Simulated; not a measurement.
Four-centre ligand exchange

Start structure (Si2H7ClO, singlet), relaxed at PBE0-D4/def2-TZVP:

```xyz
11
angstrom
Si -1.0469 0.8917 -0.8011
H -0.0267 1.9367 -1.1121
O -0.3089 -0.5467 -0.6196
Si 0.2614 -1.7024 0.3929
H -1.9967 0.8166 -1.9368
H -1.7601 1.2869 0.4407
H 1.5224 1.9543 0.2462
Cl 2.0742 1.5343 1.3260
H -0.0812 -1.3679 1.7990
H 1.7321 -1.8086 0.2396
H -0.3697 -2.9949 0.0251
```

The step: Si₂H₆O ([SiH3][O][SiH3]) + HCl → Si₂H₅ClO ([SiH3][O][SiH2][Cl]) + H₂; bonds formed: Si1–Cl8, H2–H7; bonds broken: Si1–H2, H7–Cl8. Computed with an electronic-structure code (basis: def2-TZVPP and def2-QZVPP); correlated methods freeze the cores. Extrapolation: Hartree–Fock as exp(−7.88 √X), correlation as X^−2.97. Energies below are by CCSD(T) at an estimated basis limit (MP2 extrapolated from triple and quadruple zeta, plus CCSD(T) − MP2 in triple zeta).

Q: What are the electronic barrier and the energy of the step, from the start structure to the end structure? (An estimate is asked for; the value comes from the calculation.)

A: By the calculation: Barrier 142.3 kJ/mol; step energy -87.2 kJ/mol (downhill); reverse barrier, their difference, 229.5 kJ/mol. Barrier and step energy count from the start structure, the reverse barrier from the end structure.

The saddle point: One imaginary mode of 764i cm⁻¹.
```json
{"pair": "Si1–Cl8", "start (Å)": "3.83", "saddle (Å)": "2.56", "end (Å)": "2.05"}
{"pair": "H2–H7", "start (Å)": "2.06", "saddle (Å)": "0.89", "end (Å)": "0.75"}
{"pair": "Si1–H2", "start (Å)": "1.49", "saddle (Å)": "1.72", "end (Å)": "3.66"}
{"pair": "H7–Cl8", "start (Å)": "1.28", "saddle (Å)": "1.73", "end (Å)": "3.21"}
```

Zero-point energy (harmonic, PBE0-D4): ZPE is 165.2 kJ/mol at the start and 166.7 kJ/mol at the saddle, so the barrier goes from 142.3 to 143.8 kJ/mol.

No T1 diagnostic of these runs exceeds 0.013.

Labels in which every atom is bracketed show which atoms are joined, not bond orders.

For scale, one of the runs: CCSD(T)/def2-TZVPP, 255 basis functions, launched by `dft run in.yaml --threads 4 --pin off --events-out ev --progress --plain --max-ram 9574MiB`. The run took 3.1 min on 4 CPU threads of an AMD EPYC (shared host), with 5.2 GiB of host memory at its peak.
